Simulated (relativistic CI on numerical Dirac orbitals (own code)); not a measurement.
**Lv VIII: q coefficients and field-shift factors**

Method of calculation: Dirac-Coulomb-Breit CI, orbitals from a KLI potential per configuration, derivatives by finite differences, unscaled Slater integrals, QED left out (own radial code, finite nucleus).

Configurations in the expansion (outside the closed core [Rn] 5f14): 6d⁷7s², 6d⁹, 6d⁸7s, 6d⁷7s7p, 6d⁸7p, 6d⁶7s²7p, 6d⁸7d. Double excitations out of closed p, d and f shells are left out; levels of such configurations are missing from the list, as are those of other unlisted configurations, and high levels can miss mixing partners.

With x = (α/α₀)² − 1 an excitation energy changes as ω = ω₀ + qx; K = 2q/ω₀ is the relative enhancement. Terms are leading LS components, so labels can repeat. The field-shift factor is F = δν/δ⟨r²⟩ for the transition from the lowest level.

Lowest level 6d⁹ ²D5/2.

```csv
Level,ω₀ (cm⁻¹),q (cm⁻¹),K,F (GHz/fm²)
6d⁹ ²D3/2,44347.3,12830,0.579,260
6d⁸7s ⁴F9/2,63445.9,-358300,-11.3,3080
6d⁸7s ⁴F7/2,77555.8,-344600,-8.89,2990
6d⁸7s ⁴P5/2,78274.5,-350400,-8.95,3010
6d⁸7s ²D3/2,84068.8,-333000,-7.92,2890
6d⁸7s ⁴P1/2,99964.0,-351100,-7.03,3060
6d⁸7s ⁴F5/2,112232.4,-320900,-5.72,3170
6d⁸7s ⁴F7/2,113998.3,-317700,-5.57,3090
6d⁸7s ⁴P3/2,120825.7,-322400,-5.34,3180
6d⁸7s ²F5/2,126003.6,-320200,-5.08,3130
6d⁸7s ²P3/2,128253.0,-361500,-5.64,3480
6d⁸7s ²G9/2,129918.2,-346000,-5.33,3320
6d⁸7s ²G7/2,134025.6,-320300,-4.78,3140
```

At this charge configurations can still be misplaced by up to about 7 % of their energy. Levels and lines within the n = 5 or 6 shells can be off by up to 10 % or somewhat more, and those that change n by about 2 %, since core polarisation is missing.
